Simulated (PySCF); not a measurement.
These are B3LYP-D3(BJ)/def2-TZVP // r2SCAN-D4/def2-SVP (PySCF 2.14.0) values and carry that method's errors. Gas-phase values, no solvent. One relaxed conformer stands for a flexible species; it need not be the lowest. B3LYP has the VWN-RPA correlation part, as in Gaussian. 

Reference species: [Hf(CH3)2(Br)2] (neutral, multiplicity 1).

```
Quantity          Value
-------------  --------
HOMO–LUMO gap   6.11 eV
LUMO           -1.81 eV
```

Changed species: [Hf(CH3)4] (0 of 4 CH3 replaced by Br; the reference has 2 of 4 CH3 replaced by Br).

Question: Give the shifts of the HOMO–LUMO gap and LUMO.

Answer: the HOMO–LUMO gap rises by 0.39 eV, to 6.50 eV; the LUMO increases by 1.16 eV, to -0.65 eV.
